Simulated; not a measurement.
Two members of one family (Series CuX(PH3)), computed with an electronic-structure code in the gas phase. The two geometries come from different levels. Binding counts from free atoms in the multiplicity of their measured ground term, without zero-point energy. Names give formal oxidation states. The structures are stationary points that may keep the symmetry of their start.

First: Cu(PH3)(SH) (singlet, charge 0, PBE-D4/def2-TZVP geometry).

```xyz
7

Cu   -0.685    0.623   -0.074
P     1.036   -0.602    0.396
H     0.871   -1.971    0.746
H     1.863   -0.230    1.492
H     2.072   -0.785   -0.562
S    -2.362    1.878   -0.491
H    -2.795    1.088   -1.506
```

| level | HOMO (eV) | LUMO (eV) | gap (eV) | binding per atom (eV) |
| --- | --- | --- | --- | --- |
| PBE-D4/def2-SVP | -4.32 | -1.24 | 3.08 | 2.72 |
| B97M-V/def2-TZVP | -4.97 | -1.66 | 3.31 | 2.71 |
| PBE0-D4/def2-SVP | -5.39 | -0.41 | 4.98 | 2.63 |
| PBE0-D4/def2-TZVP | -5.79 | -0.90 | 4.89 | 2.63 |
| ωB97M-V/def2-TZVP | -7.93 | 0.98 | 8.91 | 2.69 |

Metal–donor distances: 1 × P 2.16 Å, 1 × S 2.14 Å.

Second: Cu(PH3)(CN) (singlet, charge 0, PBE-D4/def2-SVP geometry).

Cartesian coordinates in Å:
```
Cu 0.0098 -0.5410 -0.6622
P -0.0104 0.8494 1.0313
H -1.2519 1.1571 1.6728
H 0.4533 2.1906 0.8494
H 0.7450 0.5385 2.2057
C 0.0245 -1.7215 -2.0944
N 0.0297 -2.4732 -3.0027
```

Task: Estimate the same table for the second.

Result: 
```json
{"level": "PBE-D4/def2-SVP", "HOMO (eV)": "-5.96", "LUMO (eV)": "-1.80", "gap (eV)": "4.17", "binding per atom (eV)": "3.62"}
{"level": "B97M-V/def2-TZVP", "HOMO (eV)": "-6.54", "LUMO (eV)": "-2.18", "gap (eV)": "4.36", "binding per atom (eV)": "3.46"}
{"level": "PBE0-D4/def2-SVP", "HOMO (eV)": "-7.44", "LUMO (eV)": "-0.92", "gap (eV)": "6.51", "binding per atom (eV)": "3.45"}
{"level": "PBE0-D4/def2-TZVP", "HOMO (eV)": "-7.78", "LUMO (eV)": "-1.40", "gap (eV)": "6.38", "binding per atom (eV)": "3.42"}
{"level": "ωB97M-V/def2-TZVP", "HOMO (eV)": "-10.23", "LUMO (eV)": "0.52", "gap (eV)": "10.74", "binding per atom (eV)": "3.48"}
```

Metal–donor distances: 1 × P 2.19 Å, 1 × C 1.86 Å.

Wall time of the runs with 7 atoms in the input: PBE-D4/def2-SVP single point (2 runs), 0.55 to 0.9 s each; PBE0-D4/def2-SVP single point (2 runs), 0.75 to 1.3 s each; PBE-D4/def2-TZVP relaxation, 4.3 s; PBE-D4/def2-SVP relaxation, 5.5 s; PBE0-D4/def2-TZVP single point (6 runs), 1.3 to 16 s each; wB97M-V/def2-TZVP single point (2 runs), 4.3 to 8 s each; B97M-V/def2-TZVP single point (2 runs), 4.6 to 8 s each. They ran on 4 threads of Arm Neoverse V1 or Arm Neoverse V2. Launch command: `dft run in.yaml --threads 4 --pin off --events-out ev --progress --plain --max-ram 3916MiB`. Each time covers all that its run computed. The hosts were shared, and the program was a development build.
